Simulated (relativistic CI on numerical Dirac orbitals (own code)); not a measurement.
## Level scheme of Rn28+

Computed by Dirac-Coulomb-Breit CI, KLI orbitals optimised for each configuration, QED by a radiative potential, unscaled Slater integrals (own radial code, finite nucleus).

Configuration list (outside the closed core [Ar] 3d10): 4s²4p⁶4d¹⁰4f¹², 4s²4p⁶4d¹⁰4f¹¹5s, 4s²4p⁶4d¹⁰4f¹⁰5s², 4s²4p⁶4d⁹4f¹³, 4s²4p⁶4d¹⁰4f¹¹5p, 4s²4p⁶4d¹⁰4f¹⁰5s5p, 4s²4p⁶4d⁸4f¹⁴, 4s²4p⁶4d¹⁰4f¹⁰5p², 4s²4p⁶4d¹⁰4f¹¹5d, 4s²4p⁶4d¹⁰4f¹⁰5s5d, 4s²4p⁵4d¹⁰4f¹³, 4s²4p⁶4d⁹4f¹¹5s², 4s²4p⁶4d⁹4f¹²5s, 4s²4p⁶4d¹⁰4f¹¹5f, 4s²4p⁶4d¹⁰4f¹¹6s, 4s4p⁶4d¹⁰4f¹³, 4s²4p⁶4d⁹4f¹²5p, 4s²4p⁶4d¹⁰4f¹¹6p, 4s²4p⁶4d¹⁰4f¹¹5g, 4s²4p⁴4d¹⁰4f¹⁴, 4s²4p⁶4d⁸4f¹³5s, 4s²4p⁶4d¹⁰4f¹¹6d, 4s²4p⁶4d¹⁰4f¹¹7s, 4s²4p⁵4d⁹4f¹⁴, 4s²4p⁶4d¹⁰4f¹¹6g, 4s²4p⁵4d¹⁰4f¹²5s, 4p⁶4d¹⁰4f¹⁴, 4s4p⁶4d¹⁰4f¹¹5s², 4s4p⁶4d⁹4f¹⁴, 4s4p⁶4d⁹4f¹³5s, 4s4p⁶4d¹⁰4f¹²5s, 4s²4p⁴4d¹⁰4f¹³5s, 4s4p⁵4d¹⁰4f¹⁴, 4s4p⁶4d¹⁰4f¹²6s, 4s4p⁶4d¹⁰4f¹²7s. Levels of other configurations are missing.

The lowest level is 4s²4p⁶4d¹⁰4f¹² ³H6, with 97 % of that term; Hund's rules for 4s²4p⁶4d¹⁰4f¹² give ³H with J = 6, in agreement.

| No. | Configuration | Term | J | E (cm⁻¹) | % | Next component (%) | Lifetime (s) |
| --- | --- | --- | --- | --- | --- | --- | --- |
| 1 | 4s²4p⁶4d¹⁰4f¹² | ³H | 6 | 0 | 97 | 3 ¹I |  |
| 2 | 4s²4p⁶4d¹⁰4f¹² | ³F | 4 | 11391 | 60 | 36 ¹G | 1.43e+04 |
| 3 | 4s²4p⁶4d¹⁰4f¹² | ¹D | 2 | 47307 | 50 | 35 ³F | 2.05e+01 |
| 4 | 4s²4p⁶4d¹⁰4f¹² | ³H | 5 | 55612 | 100 |  | 2.22e-04 |
| 5 | 4s²4p⁶4d¹⁰4f¹² | ³F | 4 | 67823 | 35 | 33 ³H | 5.29e-04 |
| 6 | 4s²4p⁶4d¹⁰4f¹² | ³F | 3 | 71553 | 100 |  | 2.85e-04 |
| 7 | 4s²4p⁶4d¹⁰4f¹² | ³P | 0 | 105735 | 76 | 24 ¹S | 5.09e-01 |
| 8 | 4s²4p⁶4d¹⁰4f¹² | ³P | 2 | 105918 | 55 | 43 ³F | 3.23e-04 |
| 9 | 4s²4p⁶4d¹⁰4f¹² | ¹I | 6 | 120834 | 97 | 3 ³H | 5.45e-04 |
| 10 | 4s²4p⁶4d¹⁰4f¹² | ³H | 4 | 121167 | 63 | 32 ¹G | 1.41e-04 |
| 11 | 4s²4p⁶4d¹⁰4f¹² | ³P | 1 | 130689 | 100 |  | 4.13e-04 |
| 12 | 4s²4p⁶4d¹⁰4f¹² | ¹D | 2 | 159532 | 49 | 29 ³P | 1.27e-04 |
| 13 | 4s²4p⁶4d¹⁰4f¹² | ¹S | 0 | 245921 | 76 | 24 ³P | 5.05e-05 |
| 14 | 4s²4p⁶4d¹⁰4f¹¹5s | ⁵I° | 8 | 887606 | 89 | 10 ³K° |  |
| 15 | 4s²4p⁶4d¹⁰4f¹¹5s | ³I° | 7 | 902945 | 52 | 35 ⁵I° | 5.65e-06 |
| 16 | 4s²4p⁶4d¹⁰4f¹¹5s | ⁵F° | 5 | 922315 | 42 | 41 ³G° | 2.89e-06 |
| 17 | 4s²4p⁶4d¹⁰4f¹¹5s | ³H° | 6 | 929992 | 51 | 29 ⁵G° | 1.37e-06 |
| 18 | 4s²4p⁶4d¹⁰4f¹¹5s | ³G° | 4 | 930233 | 23 | 21 ³H° | 1.12e-06 |
| 19 | 4s²4p⁶4d¹⁰4f¹¹5s | ³H° | 5 | 937657 | 29 | 24 ¹H° | 8.11e-07 |
| 20 | 4s²4p⁶4d¹⁰4f¹¹5s | ³P° | 2 | 940862 | 37 | 30 ⁵S° | 4.36e-07 |
| 21 | 4s²4p⁶4d¹⁰4f¹¹5s | ³D° | 1 | 946338 | 39 | 20 ¹P° | 3.12e-07 |
| 22 | 4s²4p⁶4d¹⁰4f¹¹5s | ⁵I° | 7 | 946697 | 60 | 35 ³I° | 4.93e-05 |
| 23 | 4s²4p⁶4d¹⁰4f¹¹5s | ⁵I° | 6 | 951223 | 52 | 36 ³I° | 2.01e-05 |
| 24 | 4s²4p⁶4d¹⁰4f¹¹5s | ³D° | 3 | 969458 | 48 | 38 ⁵F° | 7.31e-07 |
| 25 | 4s²4p⁶4d¹⁰4f¹¹5s | ⁵F° | 4 | 972228 | 37 | 27 ⁵I° | 2.81e-06 |
| 26 | 4s²4p⁶4d¹⁰4f¹¹5s | ⁵F° | 2 | 973738 | 33 | 28 ³D° | 1.17e-06 |
| 27 | 4s²4p⁶4d¹⁰4f¹¹5s | ⁵F° | 5 | 974561 | 32 | 20 ¹H° | 4.90e-06 |
| 28 | 4s²4p⁶4d¹⁰4f¹¹5s | ⁵G° | 6 | 980857 | 46 | 31 ³I° | 3.16e-05 |
| 29 | 4s²4p⁶4d¹⁰4f¹¹5s | ³F° | 4 | 981852 | 36 | 32 ⁵F° | 5.47e-06 |
| 30 | 4s²4p⁶4d¹⁰4f¹¹5s | ⁵G° | 5 | 986537 | 31 | 22 ⁵I° | 5.18e-06 |
| 31 | 4s²4p⁶4d¹⁰4f¹¹5s | ⁵S° | 2 | 988714 | 42 | 19 ¹D° | 1.16e-06 |
| 32 | 4s²4p⁶4d¹⁰4f¹¹5s | ³F° | 3 | 989364 | 40 | 24 ⁵F° | 1.44e-06 |
| 33 | 4s²4p⁶4d¹⁰4f¹¹5s | ³F° | 4 | 990834 | 27 | 21 ³G° | 2.66e-06 |
| 34 | 4s²4p⁶4d¹⁰4f¹¹5s | ³G° | 3 | 991513 | 35 | 26 ⁵G° | 7.08e-07 |
| 35 | 4s²4p⁶4d¹⁰4f¹¹5s | ³S° | 1 | 994033 | 43 | 33 ⁵F° | 7.19e-07 |
| 36 | 4s²4p⁶4d¹⁰4f¹¹5s | ³K° | 8 | 994525 | 76 | 10 ⁵I° | 2.46e-04 |
| 37 | 4s²4p⁶4d¹⁰4f¹¹5s | ⁵G° | 5 | 999429 | 38 | 30 ³G° | 4.85e-06 |
| 38 | 4s²4p⁶4d¹⁰4f¹¹5s | ³K° | 7 | 999826 | 46 | 25 ¹K° | 1.54e-06 |
| 39 | 4s²4p⁶4d¹⁰4f¹¹5s | ³G° | 4 | 1009113 | 32 | 23 ³F° | 2.36e-06 |
| 40 | 4s²4p⁶4d¹⁰4f¹¹5s | ³D° | 3 | 1012349 | 44 | 23 ⁵D° | 1.24e-06 |
| 41 | 4s²4p⁶4d¹⁰4f¹¹5s | ³P° | 0 | 1012625 | 83 | 17 ⁵D° | 3.03e-07 |
| 42 | 4s²4p⁶4d¹⁰4f¹¹5s | ³P° | 1 | 1017093 | 53 | 24 ¹P° | 3.71e-07 |
| 43 | 4s²4p⁶4d¹⁰4f¹¹5s | ¹D° | 2 | 1017239 | 26 | 24 ³D° | 6.06e-07 |
| 44 | 4s²4p⁶4d¹⁰4f¹¹5s | ³H° | 6 | 1018940 | 40 | 26 ³I° | 1.90e-05 |
| 45 | 4s²4p⁶4d¹⁰4f¹¹5s | ³H° | 5 | 1022540 | 31 | 23 ¹H° | 2.10e-06 |

Energies count from the lowest computed level; ° marks odd parity; lifetimes are radiative, by E1, M1, E2, M2 decay to levels of this space only; some are left blank where a channel outside the calculation adds to the decay or the decay crosses a small, uncertain gap.

The mean weight of the leading LS term, summed over parents, in these 45 levels is 52 %, and that of the leading jj configuration (from the same eigenvectors) 85 %, so jj coupling describes them better and the LS labels are nominal.

At this charge energies of transitions that change n are usually good to better than 1 %, and those within a shell (Δn = 0) to a few per cent. Terms inside the open d or f shell come out 10 to 20 % too wide with unscaled integrals.

LS names give the leading component of a level, which can be under half, so a name can repeat, a term be missing and a line seem to break the LS rules.

Time and hardware: the calculation behind this needed 14 s of wall time on one thread (processor not recorded).
